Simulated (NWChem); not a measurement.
C2H4O2Si; SMILES C1=CO[SiH2]O1

```xyz
9

C      0.0000    -0.6696     1.2613
C      0.0000     0.6696     1.2613
O      0.0000     1.2533     0.0160
Si     0.0000     0.0000    -1.1216
O      0.0000    -1.2533     0.0160
H      0.0000    -1.3398     2.1199
H      0.0000     1.3398     2.1199
H     -1.2241     0.0000    -1.9652
H      1.2241     0.0000    -1.9652
```
Atoms are numbered in this order, from 1.

Computed with NWChem. Medium grid unless said otherwise, to which SCAN and Minnesota functionals are sensitive. All runs use the structure optimised with PBE0/def2-SVP. B3LYP is NWChem's, with the RPA form of VWN correlation. Total energies of different functionals are on different scales.

| level | energy (Ha) | highest occupied level (eV) | orbital gap (eV) | dipole (D) | relative time |
|---|---|---|---|---|---|
| PBE/def2-TZVP | -518.2903 | -4.97 | 3.96 | 0.09 | 1 |
| B3LYP/def2-TZVP | -518.7227 | -5.97 | 5.65 | 0.03 | 1 |
| r2SCAN/def2-TZVP | -518.5552 | -5.17 | 4.61 | 0.07 | 1 |
| TPSSh/def2-TZVP | -518.7244 | -5.47 | 5.06 | 0.02 | 1 |
| BLYP/def2-TZVP | -518.6434 | -4.86 | 3.98 | 0.07 | 1 |
| CAM-B3LYP/def2-TZVP | -518.6191 | -7.52 | 8.43 | 0.00 | 8 |

Times are rough ratios from one shared machine.
